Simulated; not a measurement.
Values are calculated unless marked as measured or tabulated.
Question: The mean radii <r> (bohr) of the occupied orbitals of an atom or ion are listed with their occupations. Code: a radial shooting solver on a logarithmic mesh with Libxc functionals. Model: scalar-relativistic Kohn-Sham, exchange-only B88, spin-polarised, spherical densities, finite nucleus; Fermi nuclear charge, rms radius of each element as measured or else 0.836 A^(1/3) + 0.57 fm.

| orbital | occ. | <r> |
|---|---|---|
| 1s | 2 | 0.01143 |
| 2s | 2 | 0.04790 |
| 2p | 6 | 0.04633 |
| 3s | 2 | 0.1241 |
| 3p | 6 | 0.1312 |
| 3d | 10 | 0.1201 |
| 4s | 2 | 0.2658 |
| 4p | 6 | 0.2917 |
| 4d | 10 | 0.3012 |
| 4f | 14 | 0.2897 |
| 5s | 2 | 0.5352 |
| 5p | 6 | 0.6103 |
| 5d | 10 | 0.7019 |
| 6s | 2 | 1.173 |
| 6p | 6 | 1.506 |
| 5f | 14 | 0.9915 |
| 7s | 2 | 3.218 |

Name the element and its charge. Open shells, if any, are filled with parallel spins first.

Answer: Z = 103, lawrencium, charge +1: Lr+ in [Rn] 5f14 7s2. The 1s radius gives Z: for a bare nucleus <r> = (2 gamma + 1)/(2Z) with gamma = sqrt(1 - (Z/c)^2), 0.01126 bohr for Z = 103, and screening makes it slightly larger (0.01143 here). The occupations add up to 102, and the charge is Z minus that.

Run time: the run behind this took 0.45 s on one thread of Arm Neoverse N1. The host was shared with other jobs.
